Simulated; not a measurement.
All-electron atom: Fl in [Rn] 5f14 6d10 7s2 7p2 (a chosen configuration; the ground configuration is not known).

Method: Dirac Kohn-Sham, revPBE, spin-unpolarised, spherical densities, finite nucleus; open shells fill j = l - 1/2 first; Fermi nuclear charge, rms radius 6.1 fm (estimated from 0.836 A^(1/3) + 0.57 fm); computed with a radial shooting solver on a logarithmic mesh with Libxc functionals.

Energy parts (eV):
part                       energy
total                 -1353691.33
kinetic                1973447.12
electron-nucleus      -3786859.24
Hartree                 479603.95
exchange-correlation    -19883.15

Orbitals (lengths in bohr, moments of r in powers of bohr; <r^-3> diverges for s and p1/2; r(90%) holds 90 % of the orbital's charge):
orbital,occ.,eigenvalue (eV),r(90%),<r^-3>,<1/r>
1s1/2,2,-200921.1,0.0182,-,194.8
2s1/2,2,-41182.68,0.0631,-,52.58
2p1/2,2,-40229.41,0.0528,-,53.62
2p3/2,4,-28216.61,0.0713,79450,29.37
3s1/2,2,-11078.16,0.154,-,18.30
3p1/2,2,-10589.48,0.146,-,18.45
3p3/2,4,-7676.433,0.180,21790,12.00
3d3/2,4,-6889.924,0.159,3954,11.90
3d5/2,6,-6404.098,0.167,2586,10.98
4s1/2,2,-3190.648,0.319,-,7.752
4p1/2,2,-2946.289,0.316,-,7.708
4p3/2,4,-2111.635,0.377,6446,5.523
4d3/2,4,-1727.553,0.373,1148,5.355
4d5/2,6,-1595.505,0.389,722.6,5.027
4f5/2,6,-1092.181,0.370,197.8,4.816
4f7/2,8,-1053.108,0.377,178.4,4.694
5s1/2,2,-840.5538,0.616,-,3.580
5p1/2,2,-729.5531,0.629,-,3.488
5p3/2,4,-487.8016,0.750,1861,2.642
5d3/2,4,-325.0845,0.803,301.4,2.442
5d5/2,6,-291.2918,0.840,185.6,2.306
6s1/2,2,-157.8530,1.24,-,1.605
6p1/2,2,-116.7115,1.33,-,1.497
5f5/2,6,-98.3206,0.999,38.56,1.949
5f7/2,8,-90.9520,1.02,34.17,1.898
6p3/2,4,-64.2149,1.66,376.4,1.131
6d3/2,4,-16.9874,2.23,39.81,0.8716
7s1/2,2,-13.1277,3.22,-,0.5868
6d5/2,6,-12.7321,2.43,22.53,0.8031
7p1/2,2,-4.8354,4.30,-,0.4587
7p3/2,0,-1.3409,7.26,16.64,0.2819

The highest occupied level is 7p1/2 at -4.835 eV. The electron density at the nucleus is 4.199e+07 e/bohr^3. The density falls to 0.001 e/bohr^3 at r = 4.45 bohr.

Cost: the run behind this took 0.3 s (wall time) on one thread of Arm Neoverse N1. The host was shared, so the time is rough.
